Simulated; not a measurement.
Input file:

```yaml
crystal:
  periodic: [false, false, false]
  atoms:
    - { symbol: Si, position_ang: [0.208938, 0.201417, 0.285357] }
    - { symbol: H, position_ang: [0.072053, 0.181814, 1.96562] }
    - { symbol: O, position_ang: [1.528096, -0.191714, -0.544958] }
    - { symbol: Si, position_ang: [2.238501, -1.458473, -1.321623] }
    - { symbol: H, position_ang: [1.379962, -1.947752, -2.412693] }
    - { symbol: H, position_ang: [3.51003, -0.976482, -1.882868] }
    - { symbol: H, position_ang: [2.508956, -2.553728, -0.37559] }
    - { symbol: O, position_ang: [-0.865277, 1.225352, -0.345999] }
    - { symbol: Si, position_ang: [-2.302071, 1.26718, -1.145082] }
    - { symbol: H, position_ang: [-3.35276, 0.659944, -0.305444] }
    - { symbol: H, position_ang: [-2.640686, 2.672393, -1.40901] }
    - { symbol: H, position_ang: [-2.214726, 0.527459, -2.414253] }
    - { symbol: O, position_ang: [-0.537983, -1.279047, 0.306698] }
    - { symbol: H, position_ang: [-1.267511, -1.416816, 0.893182] }
    - { symbol: F, position_ang: [1.144659, 1.625739, 1.064592] }
    - { symbol: H, position_ang: [0.624721, 0.983514, 1.868371] }
basis:
  gaussian: { orbitals: "6-31G*" }
hamiltonian:
  xc: hf
md:
  timestep: 0.5
  n_steps: 200
  ensemble: nve
  temperature: 300.0
  initial_velocities: maxwell_boltzmann
  seed: 7364
```

Command:

```bash
$ dft run input.yaml --threads 4 --pin off --max-ram 5120MiB --backend cpu --events-out ev --progress --plain --runs-dir out
```

Hardware: 4 threads of Arm Neoverse N1, on a shared host.

Q: Roughly how long does this run take, and how much memory?

A: 9.5 min, with a peak of 0.36 GiB, for 201 ionic steps.
